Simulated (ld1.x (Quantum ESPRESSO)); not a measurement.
# How hard is this Sn (Z = 50) TM potential?

```json
{"Element": "tin", "Generator": "ld1.x (Quantum ESPRESSO) 7.5", "Type": "norm-conserving Troullier–Martins (Kleinman–Bylander form)", "Functional": "BLYP", "Relativity": "fully relativistic", "Frozen core": "[Kr] 4d10", "Valence charge": "4", "Reference configuration": "5s2 5p2", "Partial waves": "5p (bound): rc 2.35 bohr; 5d channel at 0.25 Ry: rc 2.55 bohr; 5s (bound): rc 1.65 bohr", "Local potential": "the s channel", "Core correction": "Bessel-smoothed model core inside 1.45 bohr"}
```

Open shells are filled in proportion to 2j + 1 (rel_dist='average').

The pseudo-atom Hamiltonian at the reference potential is diagonalised in spherical Bessel functions j_l(qr) that vanish at 20 bohr, with q² up to the cutoff. All-electron valence levels (Ry): 5p1/2 -0.2865, 5p3/2 -0.2536, 5s -0.7689.

**Question.** How do the lowest levels (Ry) of each channel move with the cutoff, and are there ghosts?

**Answer.**

```csv
cutoff (Ry),p1/2 #1,p3/2 #1,p3/2 #2,d3/2 #1,d3/2 #2,d5/2 #1,d5/2 #2,s #1,f #1,f #2,Σ f·Δε (mRy)
8,-0.2783,-0.2479,0.0186,0.0451,0.1367,-2.7784,0.0471,-0.7376,0.0967,0.2217,75.7
15,-0.2861,-0.2534,0.0181,0.0423,0.1251,-57.8872,0.0426,-0.7434,0.0967,0.2217,51.5
25,-0.2864,-0.2536,0.0181,0.0417,0.1230,-116.6690,0.0418,-0.7634,0.0967,0.2217,11.2
40,-0.2865,-0.2536,0.0181,0.0417,0.1229,-119.7564,0.0418,-0.7663,0.0967,0.2217,5.2
55,-0.2865,-0.2536,0.0181,0.0417,0.1229,-120.2649,0.0418,-0.7683,0.0967,0.2217,1.1
80,-0.2865,-0.2536,0.0181,0.0417,0.1229,-120.4129,0.0418,-0.7686,0.0967,0.2217,0.6
400,-0.2865,-0.2536,0.0181,0.0417,0.1229,-120.6466,0.0418,-0.7689,0.0967,0.2217,0.0
```

Result: ghost state, extra bound levels that the all-electron valence spectrum of the same l lacks: d5/2 at -1641.5 eV (a true bound ghost makes a file unfit for plane-wave use); 10 mRy is reached at 30 Ry and 1 mRy at 60 Ry.

Timing: the run behind this took 1.7 s on one thread (processor not recorded).
